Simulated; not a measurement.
Relaxation of CH₉FOSi₃ (15 atoms, charge 0, multiplicity 1), to a largest force component of 0.02 eV/Å in at most 50 steps.

Method: UKS B3LYP/STO-3G.

```xyz
15
Properties=species:S:1:pos:R:3:forces:R:3
F -2.056 -0.423 0.515 -3.20 2.58 4.85
C -1.597 -1.008 -0.595 1.10 0.43 -0.80
Si 0.165 -0.586 -0.774 4.56 -7.77 -2.51
Si 1.333 -1.418 1.125 -3.47 0.47 0.74
O 0.512 1.031 -0.966 -0.77 3.39 1.44
Si 0.151 2.489 -0.198 -1.48 3.13 0.97
H -2.142 -0.665 -1.457 -1.12 0.15 -1.47
H -1.724 -2.061 -0.477 -0.03 -2.18 -0.57
H 1.032 0.777 -1.769 1.03 -0.13 -1.58
H 0.974 -2.882 1.285 0.68 1.42 -0.12
H 0.783 -0.731 2.377 1.13 -0.89 -0.94
H 2.751 -1.241 1.033 0.38 -0.05 0.18
H 0.491 2.409 1.215 0.06 -0.12 -0.24
H -1.327 2.752 -0.300 1.30 -0.26 -0.03
H 0.910 3.551 -0.843 -0.16 -0.17 0.10
```

Question: Where does it end, and by what steps?

Answer: The run converged. Limits of this set-up: minimal basis. After 22 steps the energy has fallen by 3.527 eV; F1 moved furthest, 1.17 Å.

```
step  energy less start (eV)  largest force component (eV/Å)  accepted
   0                  0.0000                           7.771       yes
   1                 -1.9892                           3.988       yes
   2                 -2.5638                           1.465       yes
   3                 -2.8039                           1.472       yes
   4                 -2.9479                           0.802       yes
   5                 -3.0189                           0.737       yes
   6                 -3.0536                           0.278       yes
   7                 -3.1164                           0.295       yes
   8                 -3.2074                           0.441       yes
   9                 -3.3563                           0.547       yes
  10                 -3.3687                           1.259       yes
  11                 -3.4874                           0.527       yes
  12                 -3.4969                           0.216       yes
  13                 -3.5014                           0.398       yes
  14                 -3.5177                           0.110       yes
  15                 -3.5211                           0.043       yes
  16                 -3.5247                           0.059       yes
  17                 -3.5259                           0.055       yes
  18                 -3.5264                           0.029       yes
  19                 -3.5266                           0.039       yes
  20                 -3.5267                           0.021       yes
  21                 -3.5267                           0.030        no
  22                 -3.5268                           0.009       yes
```

```xyz
15
Properties=species:S:1:pos:R:3
F -1.268 0.439 0.486
C -1.334 -0.683 -0.456
Si 0.468 -0.999 -1.166
Si 1.323 -1.607 0.918
O 0.716 0.845 -0.819
Si -0.346 2.117 -0.183
H -2.081 -0.372 -1.223
H -1.787 -1.527 0.105
H 1.390 1.258 -1.438
H 0.919 -2.944 1.305
H 0.948 -0.765 2.041
H 2.771 -1.633 0.952
H -0.353 2.371 1.241
H -1.601 2.314 -0.878
H 0.492 3.182 -0.713
```

Whether the end is a true minimum wasn't checked by a vibrational analysis.

Time of the run: 5.5 min on 1 thread of Intel(R) Xeon(R) Processor @ 2.50GHz (Skylake/Cascade Lake), on a shared host, peak memory 0.23 GiB.
